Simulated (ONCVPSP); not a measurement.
# LDA (Perdew-Zunger) ONCV dataset for Pa (Z = 91), scalar-relativistic all-electron reference.

| Quantity | Value |
| --- | --- |
| Element | Pa |
| Generator | ONCVPSP 4.0.1 |
| Type | optimised norm-conserving Vanderbilt (ONCV) |
| Functional | LDA (Perdew-Zunger) |
| Relativity | scalar-relativistic |
| Frozen core | [Xe] 4f14 5d10 |
| Valence charge | 13 |
| Reference configuration | 5f2 6s2 6p6 6d1 7s1.75 7p0.25 |
| Partial waves | 6s+7s: rc 2.50 bohr, ncon 4, nbas 9, qcut 6.3 1/bohr, 2 projectors; 6p+7p: rc 3.40 bohr, ncon 4, nbas 8, qcut 4.8 1/bohr, 2 projectors; 6d: rc 4.00 bohr, ncon 3, nbas 8, qcut 4.7 1/bohr, 2 projectors, debl 1.7 Ha; 5f: rc 1.75 bohr, ncon 4, nbas 9, qcut 10.3 1/bohr, 1 projector |
| Local potential | polynomial inside 1.30 bohr (lpopt 5, dvloc0 3 Ha) |
| Core correction | Teter function, fcfact 6, rcfact 1.65 |

All-electron outer shells of the reference configuration (LDA (Perdew-Zunger), scalar-relativistic, ld1.x):

```
shell  level (eV)  outermost node (bohr)  outermost maximum (bohr)
   5p     -197.22                   0.41                      0.71
   5d      -93.49                   0.43                      0.82
   6s      -46.25                   0.80                      1.39
   6p      -22.87                   0.91                      1.65
   7s       -4.55                   1.79                      3.50
   5f       -2.84                   0.45                      1.11
   6d       -2.78                   1.10                      2.46
   7p       -1.42                   2.26                      5.02
```

**Question.** Estimate the cutoffs (Ha) at which the residual kinetic energy of the hardest occupied pseudo-wave falls to 1 and 0.1 mHa per electron.

**Answer.** 38 Ha and 43 Ha.

**Question.** What does a ghost test show?

**Answer.** Ghosts flagged at negative energy: s at -91.9 eV; GHOST(+) flagged for p at 20.8 eV, d at 97.4 eV. A true bound ghost makes a file unfit for plane-wave use.

**Question.** Which valence shell sets the plane-wave cutoff?

**Answer.** 5f: 38 Ha for 1 mHa per electron, against 11 Ha for 6s.

**Question.** Tests: 5f2 6s2 6p6 6d1 7s2 7p0; 5f2 6s2 6p6 6d1 7s1 7p0; 5f2 6s2 6p6 6d1 7s0 7p0; 5f3 6s2 6p6 6d0 7s1 7p0. Which has the largest error in its energy relative to the reference configuration, and how large is it?

**Answer.** 5f3 6s2 6p6 6d0 7s1 7p0, with -42 meV (all-electron minus pseudo) on +6.39 eV.

The ONCVPSP run behind this took 10 s on one thread (processor not recorded).
